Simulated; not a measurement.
Series AuX(CO): binding per atom (eV) at several levels, gas phase, relaxed structures. Core potentials for Au, I in the def2 sets, no spin–orbit coupling. Binding counts from free atoms in the multiplicity of their measured ground term, without zero-point energy. Singlets are spin-restricted. Names give formal oxidation states. A dash marks a value that wasn't run or was left out as unsound. The structures are stationary points that may keep the symmetry of their start.

```tsv
species	state	geometry	PBE-D4/def2-SVP	PBE-D4/def2-TZVP	r2SCAN-D4/def2-TZVP	B97M-V/def2-TZVP	PBE0-D4/def2-SVP	PBE0-D4/def2-TZVP
Au(CO)H (CHAuO)	singlet	PBE0-D4/def2-TZVP	4.10	4.09	3.96	3.86	3.86	3.86
Au(CO)I (AuCIO)	singlet	PBE0-D4/def2-SVP	4.11	4.10	3.95	3.82	3.86	3.87
Au(CO)Br (AuCBrO)	singlet	r2SCAN-D4/def2-SVP	4.23	4.21	4.07	3.94	3.97	3.98
Au(CO)(SH) (CHAuOS)	singlet	PBE-D4/def2-TZVP	4.06	4.07	3.94	3.86	3.84	3.86
Au(CO)Me (C2H3AuO)	singlet	PBE0-D4/def2-SVP	4.23	4.22	4.11	4.04	4.08	4.07
Au(CO)(SeMe) (C2H3AuOSe)	singlet	PBE-D4/def2-SVP	4.09	4.07	3.96	3.88	3.92	3.91
Au(CO)(SMe) (C2H3AuOS)	singlet	PBE-D4/def2-SVP	4.15	4.14	4.03	3.97	3.98	3.99
Au(CO)(vinyl) (C3H3AuO)	singlet	B3LYP-D4/def2-SVP	4.56	4.53	4.39	4.33	4.39	4.37
```

Question: Estimate the rows for Au(CO)Cl (AuCClO) (singlet, PBE-D4/def2-TZVP geometry); Au(CO)(CN) (AuC2NO) (singlet, PBE-D4/def2-SVP geometry); Au(CO)(SiH3) (CH3AuOSi) (singlet, PBE-D4/def2-SVP geometry); Au(CO)(OMe) (C2H3AuO2) (singlet, r2SCAN-D4/def2-SVP geometry).

Answer: 
```tsv
species	state	geometry	PBE-D4/def2-SVP	PBE-D4/def2-TZVP	r2SCAN-D4/def2-TZVP	B97M-V/def2-TZVP	PBE0-D4/def2-SVP	PBE0-D4/def2-TZVP
Au(CO)Cl (AuCClO)	singlet	PBE-D4/def2-TZVP	4.32	4.31	4.16	–	4.04	4.06
Au(CO)(CN) (AuC2NO)	singlet	PBE-D4/def2-SVP	5.30	5.27	4.98	4.90	4.96	4.95
Au(CO)(SiH3) (CH3AuOSi)	singlet	PBE-D4/def2-SVP	3.68	3.68	3.62	–	3.54	3.55
Au(CO)(OMe) (C2H3AuO2)	singlet	r2SCAN-D4/def2-SVP	4.29	4.26	4.13	–	4.08	4.07
```

Run times: 156 timed runs behind this (inputs of 4 to 8 atoms) took 0.4 to 74 s of wall time each (median 4.7 s), on 2 to 4 threads of various AMD EPYC, Arm Neoverse and Intel Xeon processors. For example: PBE-D4/def2-SVP single point (12 runs, 4 to 8 atoms), 0.4 to 2.1 s each on 2 to 4 threads; B3LYP-D4/def2-SVP relaxation (8 atoms), 23 s on 4 threads. Launch command of the longest: `dft run in.yaml --threads 4 --pin off --events-out ev --progress --plain --max-ram 3916MiB`. The times give a sense of scale, and aren't a controlled comparison. The hosts were shared, so the times are rough. The program was a development build.
